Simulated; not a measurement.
All-electron atom: Md2+ in [Rn] 5f12.5 6d0.5 (fractional occupations, a model configuration). Method: Dirac Kohn-Sham, PBE, spin-unpolarised, spherical densities, finite nucleus; open shells are shared between the two j in proportion to 2j + 1; Fermi nuclear charge, rms radius 5.89 fm (estimated from 0.836 A^(1/3) + 0.57 fm); computed with a radial shooting solver on a logarithmic mesh with Libxc functionals. Some entries of the table are withheld. Estimate them.

orbital     occ.  eigenvalue (hartree)  <r^2> (bohr^2)
1s1/2          2             -5357.368             (1)
2s1/2          2             -1038.441        0.002882
2p1/2          2             -1006.354        0.001934
2p3/2          4             -780.0422        0.003088
3s1/2          2             -270.0779         0.01874
3p1/2          2             -255.0010         0.01663
3p3/2          4             -201.5972         0.02264
3d3/2          4             -177.8667         0.01678
3d5/2          6             -167.6868         0.01835
4s1/2          2             -72.77636         0.08529
4p1/2          2             -65.70372         0.08393
4p3/2          4             -51.14200          0.1094
4d3/2          4             -39.98413          0.1062
4d5/2          6             -37.41384          0.1139
4f5/2          6             -22.71056          0.1025
4f7/2          8             -21.99229          0.1060
5s1/2          2             -17.22718          0.3469
5p1/2          2             -14.27894          0.3684
5p3/2          4             -10.47610          0.4809
5d3/2          4              -6.16028          0.5785
5d5/2          6              -5.59935          0.6246
6s1/2          2              -2.87833           1.684
6p1/2          2              -1.99336             (2)
6p3/2          4              -1.40570             (3)
5f5/2    5.35714              -0.87058           1.330
5f7/2    7.14286              -0.78957           1.438
7s1/2          0              -0.60693           11.14
6d3/2        0.2              -0.52683           7.272
6d5/2        0.3              -0.49467           8.132
7p1/2          0                   (4)           15.84
7p3/2          0                   (5)           20.92

Answer. 
(1) 1s1/2 <r^2> (bohr^2): 0.0001990
(2) 6p1/2 <r^2> (bohr^2): 2.091
(3) 6p3/2 <r^2> (bohr^2): 3.024
(4) 7p1/2 eigenvalue (hartree): -0.44200
(5) 7p3/2 eigenvalue (hartree): -0.37516

The calculation behind this took 0.19 s (wall time) on one thread (processor not recorded).
